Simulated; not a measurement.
Reaction (cleavage of the Al–Si bond): `[CH3][Al]([AlH2])[SiH3]` + NH₃ → `[CH3][Al]([NH2])[AlH2]` + SiH₄

Computed with an electronic-structure code on PBE0-D4/def2-TZVP structures; ΔE is electronic, products minus reactants. CCSD(T)/CBS adds triple-zeta CCSD(T) − MP2 to the extrapolated MP2 energy (def2 sets, frozen cores). This one scheme is used for every species. DFT in def2-TZVPP. B3LYP here is the variant with VWN-RPA as its local correlation; programs differ in this. One conformer a species, not always the lowest.

Task: Is it downhill or uphill in electronic energy at CCSD(T)/CBS, and by how much? (Best estimate.)

Result: the program gave: Downhill: ΔE = -92.4 kJ/mol.

Task: What do these levels give: r2SCAN, PBE0, B3LYP, SCS-MP2/def2-TZVPP, SCS-MP2/def2-QZVPP, CCSD/CBS(def2)? (An estimate is asked.)

Result: the program gave: r2SCAN -88.5, PBE0 -77.1, B3LYP -94.9, SCS-MP2/def2-TZVPP -103.5, SCS-MP2/def2-QZVPP -103.7, CCSD/CBS(def2) -93.9 kJ/mol.

Largest T1 diagnostic among the species: 0.012.

In def2-TZVPP, CCSD(T) changes the Hartree–Fock value by +11.9 kJ/mol (the triples alone add +1.5 kJ/mol) and MP2 changes it by +3.1 kJ/mol. From PBE to PBE0 (25 % exact exchange), in def2-TZVPP and without D4, ΔE moves by −3.0 kJ/mol.

Wall-clock times of runs on species here (4 to 12 atoms): PBE0-D4/def2-TZVPP single point (4 runs), 0.45 to 3.5 s each; CCSD(T)/def2-TZVPP single point (4 runs), 1 s to 6.6 min each. They ran on 2 to 4 threads of various AMD EPYC and Arm Neoverse processors (where recorded). Some hosts were shared, and the program was a development build.
